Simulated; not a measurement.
The uranium ion U40+, configuration [Kr] 4d10 4f6.

Method: non-relativistic Kohn-Sham, TPSS, spin-polarised, spherical densities, point nucleus; open shells are filled with parallel spins first (spin-orbit coupling, left out, can overturn this in heavy ions); meta-GGA in the generalised Kohn-Sham scheme; relativity is left out, which matters for an element this heavy; computed with a radial shooting solver on a logarithmic mesh with Libxc functionals.

Energy parts (eV):
total: -673523.41
kinetic: 673436.90
electron-nucleus: -1512526.33
Hartree: 175679.39
exchange-correlation: -10113.37

Orbitals (lengths in bohr, moments of r in powers of bohr):
| orbital | occ. | eigenvalue (eV) | <r> | <1/r> |
|---|---|---|---|---|
| 1s up | 1 | -102071.6 | 0.01643 | 91.46 |
| 1s down | 1 | -102071.6 | 0.01643 | 91.46 |
| 2s up | 1 | -18986.26 | 0.06877 | 21.69 |
| 2s down | 1 | -18985.88 | 0.06877 | 21.69 |
| 2p up | 3 | -18415.25 | 0.05801 | 21.73 |
| 2p down | 3 | -18415.01 | 0.05800 | 21.73 |
| 3s up | 1 | -5925.116 | 0.1703 | 8.588 |
| 3s down | 1 | -5913.559 | 0.1702 | 8.602 |
| 3p up | 3 | -5649.857 | 0.1615 | 8.546 |
| 3p down | 3 | -5639.384 | 0.1613 | 8.559 |
| 3d up | 5 | -5139.225 | 0.1400 | 8.483 |
| 3d down | 5 | -5131.613 | 0.1398 | 8.495 |
| 4s up | 1 | -2498.441 | 0.3474 | 4.106 |
| 4s down | 1 | -2487.281 | 0.3481 | 4.093 |
| 4p up | 3 | -2370.858 | 0.3444 | 4.044 |
| 4p down | 3 | -2359.325 | 0.3452 | 4.030 |
| 4d up | 5 | -2137.625 | 0.3347 | 3.929 |
| 4d down | 5 | -2124.979 | 0.3357 | 3.913 |
| 4f up | 6 | -1830.092 | 0.3086 | 3.749 |
| 4f down | 0 | -1814.456 | 0.3098 | 3.738 |

The highest occupied level is 4f up at -1830.1 eV. Virial ratio -V/T = 2.00013. Spin moment in Bohr magnetons: 6. The electron density at the nucleus is 5.618e+05 e/bohr^3. For comparison, the ionisation energy in NIST's Atomic Spectra Database is 1830 eV (theoretical). In exact Kohn-Sham theory the highest level is minus the ionisation energy; the functional's error, spin-orbit coupling or QED terms that a run lacks, the filling of open shells and the uncertainty of a tabulated value can all part the two.

Cost: the run behind this took 0.15 s of wall time on one thread (processor not recorded).
